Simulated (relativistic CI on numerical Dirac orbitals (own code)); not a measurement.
One change at a time: Pa¹¹⁺

Base calculation: Dirac-Coulomb-Breit CI, orbitals from a KLI potential per configuration, QED by a radiative potential, unscaled Slater integrals.

Configurations in the expansion (outside the closed core [Xe] 4f14): 5d¹⁰6s², 5d¹⁰6s6p, 5d¹⁰6s5f, 5d¹⁰6s6d, 5d¹⁰6s6f, 5d⁹6s²5f, 5d¹⁰6p6d, 5d¹⁰6s6g, 5d¹⁰5f6d, 5d¹⁰6s7s, 5d⁹6s²6p, 5d¹⁰6s7p, 5d⁹6s²5g, 5d¹⁰5g6p, 5d¹⁰6s5g, 5d¹⁰5f5g, 5d¹⁰6s7d, 5d¹⁰6s8s, 5d¹⁰6p6g, 5d¹⁰6d6f, 5d¹⁰6p², 5d⁹5f6p², 5d¹⁰5f², 5d⁹5f³, 5d¹⁰5f6p, 5d⁹5f²6p, 5d¹⁰6d², 5d⁹5f6d², 5d¹⁰6f², 5d⁹5f6f², 5d¹⁰5g², 5d⁹5f5g². Double excitations out of closed p, d and f shells are left out; levels of such configurations are missing from the list, as are those of other unlisted configurations, and high levels can miss mixing partners. Some configurations lack a partner that the ground configuration has and come out too high, among them 5d⁹6s²6p, 5d⁹6s²5g.

The lowest level and the first level of each name with at least 55 % of one term (blank where a level has no safe partner in the second run):

```csv
Level,Base (cm⁻¹),Shift (cm⁻¹)
5d¹⁰6s² ¹S0,0,0
5d¹⁰6s6p ³P°0,137830,+1975
5d¹⁰6s6p ³P°1,149000,+1405
5d¹⁰6s6p ³P°2,243659,+1708
5d¹⁰6s6p ¹P°1,270037,-75
5d¹⁰6s5f ³F°2,283098,+1297
5d¹⁰6s5f ³F°3,285173,+1236
5d¹⁰6s5f ³F°4,289900,+1305
5d¹⁰6s5f ¹F°3,300232,+233
5d¹⁰6p² ³P0,347478,-1293
5d¹⁰6p² ¹D2,437238,+515
5d¹⁰6p² ³P1,437255,-51
5d¹⁰5f6p ³G3,460477,-168
5d¹⁰6s6d ³D1,511947,-423
```

At this charge transitions that keep the count of f electrons are usually good to a few per cent. Levels and lines within the n = 5 or 6 shells can be off by up to 10 % or somewhat more, and those that change n by about 2 %, since core polarisation is missing. Levels that differ in their count of f electrons can be misplaced by several ten thousand cm⁻¹, since the correlation energy of f electrons is missing or only estimated; rates across such gaps can be off by orders of magnitude.

Problem. One thing was changed in a second run, which moved the levels as shown. Which?
A. configuration mixing switched off
B. Breit term removed
C. valence Slater integrals scaled by 0.9
D. QED terms removed

Solution. C. Valence Slater integrals scaled by 0.9. Scaling acts on the splittings between terms and on the mixing, and leaves the fine structure of pure LS terms nearly alone; in jj coupling it moves the levels of one term differently.

LS names give the leading component of a level, which can be under half, so a name can repeat, a term be missing and a line seem to break the LS rules.

Run times: two timed runs behind this took 12 s of wall time each, on one thread of Arm Neoverse V1. The hosts were shared, so the times are rough.
